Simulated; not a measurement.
Trial structure: [GeF4]+, start shape: square planar.

```xyz
5

Ge     0.0000     0.0000     0.0000
F      1.8073     0.0000     0.0000
F      0.0000     1.8073     0.0000
F     -1.8073     0.0000     0.0000
F      0.0000    -1.8073     0.0000
```
Charge +1, spin multiplicity 2.

Q: What does the optimisation end at, by PBE-D3(BJ)/def2-TZVP, unrestricted as run?

A: After 4 energy evaluations the energy has fallen by 4.99 kcal/mol and the intended bonds are there, in a shape that is square planar. The end point (D4h): first-order saddle, 108i cm⁻¹. The lowest imaginary mode moves mainly F2, F3, F4, F5. The symmetry of the start probably held the run here.
Pushed off the saddle, the structure relaxes by a further 15.5 kcal/mol and now the bonds are those of the previous point, in a shape that is tetrahedral (now against before: sorted bond angles differing by up to 65°). The end point (D2d): minimum.

Final distances Ge1–F2 1.732 Å, Ge1–F3 1.732 Å, Ge1–F4 1.732 Å, Ge1–F5 1.732 Å; angles at Ge1 107, 107, 107, 107, 115, 115°.

At the end point <S²> = 0.75. Bonds are judged by distance (1.2 times the sum of covalent radii, 1.32 for bridging hydrogen, 1.5 where pieces are held stiffly; atoms across a flat four-ring of two O, N, S or halogen bridges, and doubly bridged s-block atoms, are not joined).
